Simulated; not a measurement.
Computed with an electronic-structure code on PBE0-D4/def2-TZVP structures; ΔE is electronic, products minus reactants. CCSD(T)/CBS is the MP2 limit (def2-TZVPP, def2-QZVPP) plus CCSD(T) − MP2 in def2-TZVPP, frozen cores. This one scheme is used for every species. Functionals use def2-TZVPP. Scalar relativity is left out up to krypton. Each species was taken in one conformer, which may not be the lowest.

`[CH3][Zn][O]C=N` + dimethylamine → `[CH3][Zn][N](C)C` + `N=CO`  (ligand exchange at a Zn–O bond)

`[CH3][Zn][O]C=N`:

```xyz
10

C     1.948   -0.723    1.014
Zn    0.612    0.239    0.033
O    -0.549    1.245   -0.925
C    -1.825    0.959   -1.124
N    -2.523   -0.020   -0.726
H     2.068   -0.296    2.012
H     1.660   -1.770    1.117
H     2.908   -0.676    0.497
H    -2.320    1.718   -1.738
H    -1.979   -0.676   -0.160
```

`CNC`:

Cartesian coordinates in Å:
```
C -0.141 1.182 -0.207
N -0.201 -0.190 -0.654
C 0.336 -1.118 0.314
H -0.609 1.836 -0.946
H 0.905 1.489 -0.111
H -0.627 1.358 0.769
H -1.157 -0.438 -0.873
H 1.407 -0.934 0.439
H 0.216 -2.142 -0.044
H -0.129 -1.043 1.313
```

`[CH3][Zn][N](C)C`:

Cartesian coordinates in Å:
```
C 2.505 0.734 1.517
Zn 0.906 0.267 0.548
N -0.603 -0.178 -0.365
C -0.608 -0.919 -1.594
C -1.928 0.178 0.059
H 2.385 0.533 2.584
H 2.745 1.792 1.393
H 3.354 0.148 1.158
H -1.062 -0.347 -2.421
H 0.406 -1.186 -1.905
H -1.180 -1.858 -1.509
H -2.447 0.805 -0.685
H -2.563 -0.709 0.223
H -1.911 0.740 0.998
```

`N=CO`:

```xyz
6

N    -0.387   -0.253    0.928
C    -0.079    0.231   -0.191
O     0.887   -0.293   -0.951
H    -1.138    0.271    1.363
H    -0.524    1.097   -0.684
H     1.241   -1.052   -0.465
```

CCSD(T)/CBS gives +0.42 eV.

**Question.** Another level gave +0.49 eV. Which?
A. HF/def2-TZVPP
B. revPBE-D4/def2-TZVPP
C. BHLYP/def2-TZVPP
D. r2SCAN0/def2-TZVPP

**Answer.** C. BHLYP 0.49, r2SCAN0 0.43, HF/def2-TZVPP 0.61, revPBE-D4 0.36 eV.

Largest T1 diagnostic among the species: 0.016.

In def2-TZVPP, CCSD(T) changes the Hartree–Fock value by −0.20 eV (the triples alone add −0.02 eV) and MP2 by −0.26 eV. From BLYP to BHLYP (50 % exact exchange), in def2-TZVPP and without D4, ΔE moves by +0.06 eV. Leaving LDA and LC-ωPBE aside and taking each functional with its dispersion term where it has one, the values, not all of them listed here, spread over 0.11 eV, from PBE-D4 to BHLYP-D4. LDA lies −0.11 eV from PBE without D4.

Wall-clock times of runs on species here (6 to 14 atoms): revPBE-D4/def2-TZVPP single point (4 runs), 0.75 to 5.5 s each on 2 to 4 threads; PBE0-D4/def2-TZVPP single point (4 runs), 0.85 to 7.5 s each on 2 to 4 threads; LC-wPBE/def2-TZVPP single point (3 runs), 0.9 to 9 s each on 2 to 4 threads; MP2/def2-QZVPP single point, 12 s on 2 threads; PBE0-D4/def2-TZVP relaxation (4 runs), 8 to 75 s each on 2 to 4 threads, plus one NVIDIA H100 GPU for one of the runs; CCSD(T)/def2-QZVPP single point, 9.2 min on 2 threads. The processor was Arm Neoverse V2 (where recorded). Some hosts and some GPUs were shared, so the times are rough. The program was a development build.
